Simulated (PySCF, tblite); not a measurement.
Isomers of C4H5F3O2Si, one GFN2-xTB conformer each. Single-point energies are computed at PBE0/pcSseg-1 (PySCF, gas phase, no added dispersion term), electronic only.

| SMILES | GFN2-xTB relative energy (kJ/mol) |
| --- | --- |
| O=CO/C([SiH3])=C\C(F)(F)F | 46.2 |
| O=C/C(=C/C(F)(F)F)[SiH2]O | 0.0 |
| O=C/C([SiH3])=C/OC(F)(F)F | 88.5 |

Conformers: `[O:1]=[CH:2][O:3]/[C:4]([SiH3:5])=[CH:6]\[C:7]([F:8])([F:9])[F:10]` with O1–C2–O3–C4 0°, C2–O3–C4–Si5 0°; `[O:1]=[CH:2]/[C:3](=[CH:4]/[C:5]([F:6])([F:7])[F:8])[SiH2:9][OH:10]` with O1–C2–C3–C4 47°, C2–C3–Si9–O10 -130°, C3–Si9–O10–H -62°; `[O:1]=[CH:2]/[C:3]([SiH3:4])=[CH:5]/[O:6][C:7]([F:8])([F:9])[F:10]` with O1–C2–C3–Si4 0°, C3–C5–O6–C7 180°.

**Question.** What does PBE0/pcSseg-1 give for the same structures?

**Answer.** 
| SMILES | PBE0/pcSseg-1 E (Eh) | PBE0/pcSseg-1 (kJ/mol) | GFN2-xTB (kJ/mol) | point group |
| --- | --- | --- | --- | --- |
| O=C/C(=C/C(F)(F)F)[SiH2]O | -894.10637 | 0.0 | 0.0 | C1 |
| O=CO/C([SiH3])=C\C(F)(F)F | -894.07766 | 75.4 | 46.2 | Cs |
| O=C/C([SiH3])=C/OC(F)(F)F | -894.07354 | 86.2 | 88.5 | near Cs |

Both levels put the same isomer lowest; measured from each level's own lowest isomer, the values differ by up to 29.2 kJ/mol (O=CO/C([SiH3])=C\C(F)(F)F: 46.2 against 75.4). As drawn, the lowest has an O–H bond and an Si–O bond, which the highest lacks.

**Question.** Which frontier levels, dipoles and rotational constants go with these structures?

**Answer.** 
```
                   SMILES  HOMO (eV, PBE0/pcSseg-1)  LUMO (eV)  dipole (D)       A, B, C (MHz)
O=C/C(=C/C(F)(F)F)[SiH2]O                     -7.95      -2.58        1.22  1344, 934.1, 631.6
O=CO/C([SiH3])=C\C(F)(F)F                     -8.32      -1.66        1.37  2209, 668.4, 567.4
O=C/C([SiH3])=C/OC(F)(F)F                     -8.00      -2.17        1.52  2317, 531.3, 469.4
```

**Question.** What happens when harmonic zero-point energies from GFN2-xTB frequencies are added?

**Answer.** 
```tsv
SMILES	ZPE (kJ/mol)	electronic (kJ/mol)	with ZPE (kJ/mol)
O=C/C(=C/C(F)(F)F)[SiH2]O	219.6	0.0	0.0
O=CO/C([SiH3])=C\C(F)(F)F	218.7	75.4	74.6
O=C/C([SiH3])=C/OC(F)(F)F	213.8	86.2	80.4
```

The zero-point energies span 5.8 kJ/mol. The order is unchanged.

Wall times with 15 atoms in the input: PBE0/pcSseg-1 NMR shielding in PySCF (3 runs), 77 s to 2.4 min each. They ran on one thread of Intel Xeon at 2.5 GHz or Intel Xeon at 2.7 GHz. Each time covers all that its run computed. The hosts were shared with other jobs.
